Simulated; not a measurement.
Question: These are the eigenvalues of the occupied orbitals of an atom or ion with whole-number occupations (eV). Method: scalar-relativistic Kohn-Sham, r2SCAN, spin-polarised, spherical densities, finite nucleus; meta-GGA in the generalised Kohn-Sham scheme; Fermi nuclear charge, rms radius of each element as measured or else 0.836 A^(1/3) + 0.57 fm; computed with a radial shooting solver on a logarithmic mesh with Libxc functionals.

1s: -93323.24
2s: -16875.26
2p: -14396.20
3s: -4108.223
3p: -3399.514
3d: -2696.160
4s: -962.9305
4p: -729.8127
4d: -465.1046
4f: -175.0737
5s: -175.0472
5p: -108.7927
5d: -34.1298
6s: -17.4348
6p: -5.8194

Which element is it, and in what charge state? The configuration may be excited.

Answer: Z = 84, polonium, charge 0: Po in [Hg] 6p(up 2, down 2). The list shows which subshells hold electrons but not how many an open one holds; the 1s level, -3429.6 hartree, gives Z - s = 82.8 by -(Z - s)^2/2, which with screening and relativity narrows Z to a few neighbours, and the depths of the outer levels then fix element, charge and occupations together.

The calculation behind this took 0.36 s of wall time on one thread (processor not recorded).
